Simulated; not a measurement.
`[CH3][AlH][AlH][F]` + `O[SiH3]` → `[CH3][AlH][O][SiH3]` + `[F][AlH2]` at 600 K and 1 bar (cleavage of the Al–Al bond).

Isolated molecules relaxed with PBE0-D4/def2-TZVP; ΔE leaves out vibrations. CCSD(T)/CBS adds triple-zeta CCSD(T) − MP2 to the extrapolated MP2 energy (def2 sets, frozen cores). This one scheme is used for every species. Each species was taken in one conformer, which may not be the lowest.

```json
{"species": "`[CH3][AlH][AlH][F]`", "CCSD(T)/CBS energy (Eh)": "-624.94366", "H − E (kJ/mol)": "197.0", "S (J/(mol·K))": "468.9"}
{"species": "`O[SiH3]`", "CCSD(T)/CBS energy (Eh)": "-366.69042", "H − E (kJ/mol)": "135.7", "S (J/(mol·K))": "307.9"}
{"species": "`[CH3][AlH][O][SiH3]`", "CCSD(T)/CBS energy (Eh)": "-648.63113", "H − E (kJ/mol)": "255.5", "S (J/(mol·K))": "493.7"}
{"species": "`[F][AlH2]`", "CCSD(T)/CBS energy (Eh)": "-343.06661", "H − E (kJ/mol)": "68.4", "S (J/(mol·K))": "279.9"}
```

H − E and S are ideal-gas, rigid-rotor, harmonic terms from PBE0-D4/def2-TZVP, for one conformer and one mirror image of each species. 1 Eh = 2625.50 kJ/mol, R = 8.31446 J/(mol·K).

Problem. By hand: ΔE, ΔH, ΔS and ΔG.

Solution. ΔE = (-648.63113) + (-343.06661) − (-624.94366) − (-366.69042) = -0.06366 Eh = -167.1 kJ/mol. Δ(H − E) = 255.5 + 68.4 − 197.0 − 135.7 = -8.8, so ΔH = -175.9 kJ/mol. ΔS = 493.7 + 279.9 − 468.9 − 307.9 = -3.2 J/(mol·K). ΔG = -175.9 − 600 × (-3.2)/1000 = -174.0 kJ/mol.

Problem. By hand: the equilibrium constant, and the temperature at which ΔG would vanish if ΔH and ΔS stayed fixed.

Solution. log₁₀ K = −ΔG/(RT ln 10) = 15.1. ΔG = 0 at ΔH/ΔS = 54969 K, far beyond where these terms or the molecules hold.

The number of gas molecules stays the same, so ΔS is small and ΔH decides. A doubt of 5 kJ/mol in ΔE shifts log₁₀ K by 0.4 here. Other conformers and mirror images would add mixing entropy, several J/(mol·K) or more a flexible species. Modes under 60 cm⁻¹, often nearly free rotors, make the harmonic entropy too high. These are equilibria of isolated gas molecules and say nothing of rates. Largest T1 diagnostic: 0.012 (customary marks: 0.02 for closed shells, 0.045 for open ones).

Wall times of runs on species here (4 to 11 atoms): PBE0-D4/def2-TZVP relaxation (4 runs), 1.4 s to 5.3 min each; PBE0-D4/def2-TZVP vibrational analysis (4 runs), 3 s to 3.6 min each. They ran on 2 to 4 threads of Arm Neoverse V1 or Arm Neoverse V2 (where recorded). Some hosts were shared, and the program was a development build.
